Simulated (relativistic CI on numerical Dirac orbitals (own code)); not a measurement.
Computed by Dirac-Coulomb-Breit CI, KLI orbitals optimised for each configuration, model QED, unscaled Slater integrals (own radial code, finite nucleus).

Configuration list (outside the closed core [Ar] 3d10): 4s2.4p6.4d10.4f12, 4s2.4p6.4d9.4f13, 4s2.4p6.4d10.4f11.5s, 4s2.4p6.4d8.4f14, 4s2.4p6.4d10.4f10.5s2, 4s2.4p5.4d10.4f13, 4s2.4p6.4d10.4f11.5p, 4s2.4p6.4d10.4f10.5s.5p, 4s2.4p6.4d9.4f12.5s, 4s2.4p6.4d10.4f11.5d, 4s2.4p6.4d9.4f11.5s2, 4s2.4p4.4d10.4f14, 4s2.4p6.4d10.4f10.5s.5d, 4s2.4p6.4d10.4f10.5p2, 4s2.4p6.4d8.4f13.5s, 4s.4p6.4d10.4f13, 4s2.4p6.4d10.4f11.5f, 4s2.4p6.4d9.4f12.5p, 4s2.4p5.4d9.4f14, 4s2.4p6.4d10.4f11.6s, 4s2.4p6.4d10.4f11.5g, 4s2.4p6.4d8.4f13.5d, 4s2.4p5.4d10.4f11.5s2, 4s2.4p5.4d10.4f12.5s, 4p6.4d10.4f14, 4s2.4p6.4d10.4f11.6d, 4s.4p6.4d9.4f14, 4s2.4p6.4d10.4f11.7s, 4s2.4p4.4d10.4f13.5s, 4s.4p5.4d10.4f14, 4s2.4p4.4d10.4f13.5p, 4p6.4d10.4f13.5s. Levels of other configurations are missing.

At this charge energies of transitions that change n are usually good to better than 1 %, and those within a shell (Δn = 0) to a few per cent.

Outline of the computed level scheme of Rg LIV. Lowest level of each configuration: 4s2.4p6.4d10.4f12 3H_6 at 0.000 eV; 4s2.4p6.4d10.4f11.5s 5I°_8 at 436.350 eV.

Some strong electric-dipole decays among the lowest 45 levels: 4s2.4p6.4d10.4f11.5s 3D°_1 → 4s2.4p6.4d10.4f12 1D_2 (9.8e+07 s⁻¹); 4s2.4p6.4d10.4f11.5s 3D°_1 → 4s2.4p6.4d10.4f12 3P_0 (5.8e+07 s⁻¹); 4s2.4p6.4d10.4f11.5s 1F°_3 → 4s2.4p6.4d10.4f12 1D_2 (5.0e+07 s⁻¹); 4s2.4p6.4d10.4f11.5s 3P°_2 → 4s2.4p6.4d10.4f12 1D_2 (4.8e+07 s⁻¹); 4s2.4p6.4d10.4f11.5s 3I°_6 → 4s2.4p6.4d10.4f12 3H_5 (3.1e+07 s⁻¹); 4s2.4p6.4d10.4f11.5s 3G°_5 → 4s2.4p6.4d10.4f12 3F_4 (2.5e+07 s⁻¹); 4s2.4p6.4d10.4f11.5s 3H°_6 → 4s2.4p6.4d10.4f12 3H_6 (2.2e+07 s⁻¹); 4s2.4p6.4d10.4f11.5s 3D°_3 → 4s2.4p6.4d10.4f12 3F_4 (1.6e+07 s⁻¹).

LS names give the leading component of a level, which can be under half, so a name can repeat, a term be missing and a line seem to break the LS rules.

Cost: the calculation behind this took 14 s (wall time) on one thread (processor not recorded).
